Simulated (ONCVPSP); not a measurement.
## Plane-wave convergence, ONCV potential for Co

Co, optimised norm-conserving Vanderbilt (ONCV), made with ONCVPSP 4.0.1 (PBEsol, non-relativistic). Core [Ar], reference 3d7 4s1.75 4p0.25. Waves: 4s: rc 2.45 bohr, ncon 4, nbas 7, qcut 3.2 1/bohr, 2 projectors, debl 2.5 Ha; 4p: rc 2.55 bohr, ncon 4, nbas 8, qcut 3.4 1/bohr, 2 projectors, debl 3.8 Ha; 3d: rc 1.50 bohr, ncon 4, nbas 8, qcut 10.1 1/bohr, 2 projectors, debl 3.9 Ha. Local part: polynomial inside 1.35 bohr (lpopt 5, dvloc0 0 Ha). Core correction: Teter function, fcfact 3, rcfact 1.7.

Q: For each optimised wave give the share of its norm inside rc, the residual kinetic energy above qcut (Ha) and the cutoffs (Ha) for errors of 10, 1, 0.1 and 0.01 mHa per electron.

A:

```
         wave  norm inside rc  residual KE  10 mHa  1 mHa  0.1 mHa  0.01 mHa
           4s           0.398      2.8e-04     2.6    4.3      9.0      18.9
s projector 2           0.183      2.9e-02     5.8   14.8     25.3      29.1
           4p           0.173      2.7e-05     0.8    1.9      4.8       9.5
p projector 2           0.182      6.7e-02    11.0   36.1     42.1      52.5
           3d           0.814      1.4e-05    36.0   42.1     46.9      55.9
d projector 2           0.185      2.4e-04    40.0   46.9     67.1     133.9
```

The occupied waves need 42 Ha and 47 Ha for 1 and 0.1 mHa. Note: no bound ghost flagged; GHOST(+) flagged for s at 40.0 eV, s at 41.8 eV, p at 127.6 eV. 1 of 4 tests not solved or not reliable.

Run time: the ONCVPSP run behind this took 5.8 s (wall time) on one thread (processor not recorded).
